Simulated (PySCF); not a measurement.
# Identify the compound

The spectra below were simulated for a compound C₇H₁₃FSi.

1H NMR (400 MHz, computed): δ 5.38 (m, 2H), 4.31 (s, 3H), 1.86 (m, 1H), 1.12 (s, 3H), 0.70 (m, 2H), 0.53 (m, 2H).

13C{1H} NMR (computed): δ 154.9, 132.9, 88.8, 22.3, 13.7, 6.6.

[PySCF: geometry: GFN2-xTB; σ from GIAO-PBE0/pcSseg-1; single conformer; non-relativistic; averaged over atoms made equivalent by symmetry, fast rotation or ring inversion; gas phase]

Shifts are taken against calculated references (same method and geometry level): TMS for 1H (σref 31.72) and 13C (σref 186.93).

Question: Which candidate is it?
A. C/C(=C(/[SiH3])CF)C1CC1
B. C=C[C@@H]1C[C@@H](F)CC[SiH2]1
C. C=C[Si@@H]1CC[C@@H]1[C@@H](C)F

Answer: A. 

The formula gives 2 degrees of unsaturation (1 ring in the answer). 6 carbon signals for 7 carbons: some carbons are equivalent by symmetry or fast rotation. Carbon types of the structure: 2 × C, 1 × CH, 3 × CH2, 1 × CH3, leaving 3 H on heteroatoms. δC 154.9, 132.9: fully substituted alkene carbon; as expected for a trigonal carbon in a double bond. δC 88.8: allylic sp3 CH2 bonded to F; the inductive effect lowers its shielding. δC 22.3, 6.6: three-membered-ring carbon; carbons of three-membered rings are unusually shielded. δC 13.7: allylic methyl carbon; saturated and bonded to C and H only. δH 5.38: hydrogen on an allylic sp3 CH2 bonded to F; its carbon carries F, an electronegative neighbour.

The others: C=C[Si@@H]1CC[C@@H]1[C@@H](C)F would give 7 carbon signals, not 6; C=C[C@@H]1C[C@@H](F)CC[SiH2]1 would give 7 carbon signals, not 6.

Splittings by 19F in the carbon and heteronuclear signals aren't shown, as no couplings were computed. Shifts are as computed. Against solution values, carbons near 30 ppm lie about +3 ppm off and those near 130 ppm about +5 ppm. Of 1309 compounds with measured shifts, 239 miss one by over three times the rms of a fit or turn the order of signals round; such compounds aren't used in these exercises. No couplings were computed; multiplicities are counted from neighbouring protons, with m where these are inequivalent, close in shift, in a saturated or five-membered ring or joined by F or P, and br s for small geminal =CH2 splittings.

Cost: 3 timed runs behind this (PBE0/pcSseg-1 NMR shielding; inputs of 22 atoms) needed 42 s to 1.8 min of wall time each, on one thread of Arm Neoverse N1 (where recorded). Some hosts were shared with other jobs, which can slow a run.
